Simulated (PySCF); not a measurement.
A geometry optimisation was started from the structure below. C2H4FSi (charge -1), drawn as C/C=[Si-]\F.

```xyz
8

C      0.1762    -0.7142    -0.3757
Si     1.7491    -0.6272     0.1963
F      2.2327     0.6778     1.1488
C     -0.8186     0.3551    -0.0545
H     -0.1182    -1.5609    -0.9873
H     -0.4675     1.3327    -0.4473
H     -0.9600     0.4263     1.0447
H     -1.7937     0.1104    -0.5250
```
Charge -1, spin multiplicity 1.

Problem. What does the optimisation end at, by PBE-D3(BJ)/def2-SVPD, restricted, density fitting as run in PySCF?

Solution. After 15 energy evaluations the energy has fallen by 14.2 kcal/mol and the intended bonds are there. The end point (Cs): first-order saddle, 185i cm⁻¹. The lowest imaginary mode moves mainly H7, H6, H8. The symmetry of the start probably held the run here.
Displaced along the imaginary mode, the structure relaxes by a further 1.80 kcal/mol and now the bonds are those of the previous point (now against before: another conformation, H–C–C–Si torsions 1/119/121° against 58/61/178°). The end point (Cs): minimum.

Final geometry:
Bond lengths (Å): C1–Si2 1.776, C1–C4 1.509, C1–H5 1.112, Si2–F3 1.766, C4–H6 1.110, C4–H7 1.119, C4–H8 1.119; angles (°): Si2–C1–C4 130.7, Si2–C1–H5 114.1, C4–C1–H5 115.2, C1–Si2–F3 103.1, C1–C4–H6 110.6, C1–C4–H7 113.5, C1–C4–H8 113.5, H6–C4–H7 106.7, H6–C4–H8 106.7, H7–C4–H8 105.3.

Bonds are judged by distance (1.2 times the sum of covalent radii, 1.32 for bridging hydrogen, 1.5 where pieces are held stiffly; atoms across a flat four-ring of two O, N, S or halogen bridges, and doubly bridged s-block atoms, are not joined).
